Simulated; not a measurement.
Reactions of `BC(=O)OC`.

Isolated molecules relaxed with PBE0-D4/def2-TZVP; ΔE leaves out vibrations. CBS: MP2 limit from def2 TZ/QZ plus the TZ coupled-cluster correction, frozen cores. This one scheme is used for every species, atoms too. Open shells (•) are unrestricted, without spin–orbit coupling. Spin–orbit coupling would lower the free atoms: a little for B, C, O. Bonds to Ga are less sure, by a few kJ/mol each and by 10 to 20 or more in all where they break to atoms, as the def2 sets lack core-valence functions. Scalar relativity is left out up to krypton. Each species was taken in one conformer, which may not be the lowest. Close contacts that the SMILES don't draw, and that count in the energies: O···B 1.73 Å in `BC(=O)CO`; H···B 1.34 Å in `BB[SiH2]O`.

**Question.** Order these by ΔE at CCSD(T)/CBS, lowest first. (Best estimate.)
A. `BC(=O)OC` + `CB[SiH2]O` → `BB[SiH2]O` + `COC(C)=O`
B. `BC(=O)OC` → `CC1OB1O`
C. `BC(=O)OC` → `BC(=O)CO`
D. `BC(=O)OC` + `[SiH3][GaH][SH]` → `B[S][GaH][SiH3]` + `COC=O`
E. `BC(=O)OC` + `FC(F)F` → BH₃ + `COC(=O)C(F)(F)F`
F. `BC(=O)OC` → B• + 2 C• + 5 H• + 2 O•
G. `BC(=O)OC` → `[CH2]` (triplet) + `BC(=O)O`

**Answer.** B (-222.5 kJ/mol), D (-82.0 kJ/mol), A (-11.1 kJ/mol), C (+40.3 kJ/mol), E (+55.8 kJ/mol), G (+393.5 kJ/mol), F (+3989.1 kJ/mol).

Largest T1 diagnostic: 0.019, for `BC(=O)O`.

Wall times of runs on species here: PBE0-D4/def2-TZVP vibrational analysis (14 runs), 1.9 s to 3.2 min each. They ran on 2 to 4 threads of various AMD EPYC, Arm Neoverse and Intel Xeon processors (where recorded), plus one NVIDIA H100 GPU for 2 of the runs. Some shared hosts and GPUs; development build.
